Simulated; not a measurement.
All-electron atom: Am IV in [Rn] 5f6.

All-electron calculation, scalar-relativistic Kohn-Sham, TASK exchange with Perdew-Wang LDA correlation, spin-polarised, spherical densities, finite nucleus; open shells are filled with parallel spins first (spin-orbit coupling, left out, can overturn this in heavy ions); meta-GGA in the generalised Kohn-Sham scheme; Fermi nuclear charge, rms radius 5.9048 fm. Program: a radial shooting solver on a logarithmic mesh with Libxc functionals.

Energy parts (hartree):
| part | energy |
|---|---|
| total | -30366.1698 |
| kinetic | 36158.9181 |
| electron-nucleus | -77194.7390 |
| Hartree | 11165.8190 |
| exchange-correlation | -496.1679 |

Orbitals (lengths in bohr, moments of r in powers of bohr; <r^-3> diverges for s and p1/2; r(max) is where P^2 peaks):
orbital  occ.  eigenvalue (hartree)  <r^-3>    r(max)      <r^2>       <r^4>
1s down     1             -4615.013       -  0.007663  0.0002391   1.653e-07
1s up       1             -4615.013       -  0.007663  0.0002391   1.653e-07
2s up       1             -876.2086       -   0.04596   0.003557  0.00002228
2s down     1             -876.2084       -   0.04596   0.003557  0.00002228
2p up       3             -720.2030   54490   0.03962   0.003234  0.00002094
2p down     3             -720.2027   54490   0.03962   0.003234  0.00002094
3s up       1             -224.9434       -    0.1303    0.02279   0.0007847
3s down     1             -224.9069       -    0.1303    0.02279   0.0007845
3p up       3             -181.8579   13410    0.1339    0.02474   0.0009588
3p down     3             -181.8193   13410    0.1339    0.02474   0.0009586
3d up       5             -146.0764    1443    0.1096    0.02067   0.0007441
3d down     5             -146.0459    1443    0.1096    0.02066   0.0007438
4s up       1             -59.47030       -    0.2898     0.1045     0.01561
4s down     1             -59.44828       -    0.2899     0.1045     0.01562
4p up       3             -45.35176    3601    0.3112     0.1229     0.02200
4p down     3             -45.33419    3598    0.3112     0.1229     0.02200
4d up       5             -31.69378   355.8    0.3138     0.1335     0.02739
4d down     5             -31.67337   355.6    0.3139     0.1335     0.02735
4f up       7             -17.43561   80.33    0.2709     0.1302     0.02998
4f down     7             -17.39926   80.32    0.2711     0.1300     0.02983
5s up       1             -14.30713       -    0.5984     0.4424      0.2745
5s down     1             -14.20452       -    0.5972     0.4395      0.2711
5p up       3              -9.86107   879.6    0.6662     0.5653      0.4569
5p down     3              -9.71752   892.9    0.6642     0.5606      0.4501
5d up       5              -5.30140   71.90    0.7485     0.7766      0.9133
5d down     5              -5.11281   73.35    0.7445     0.7704      0.9050
6s up       1              -3.02768       -     1.262      2.094       6.246
6s down     1              -2.84477       -     1.271      2.169       6.790
6p up       3              -1.89796   157.0     1.499      3.043       13.36
6p down     3              -1.75882   144.5     1.523      3.223       15.17
5f up       6              -1.14038   8.247    0.9444      1.759       5.945

The highest occupied level is 5f up at -31.031 eV. Spin moment in Bohr magnetons: 6. Summed over all electrons, <r^2> = 50.14 bohr^2, which gives a Langevin (diamagnetic) susceptibility term of -39.7 x 10^-6 cm^3/mol. The density falls to 0.001 e/bohr^3 at r = 3.42 bohr. The electron density at the nucleus is 8.803e+06 e/bohr^3 (large components only).

Empty levels of this run are not shown, since the potential may be unsettled where no density lies.

Time and hardware: the calculation behind this needed 0.45 s of wall time on one thread (processor not recorded).
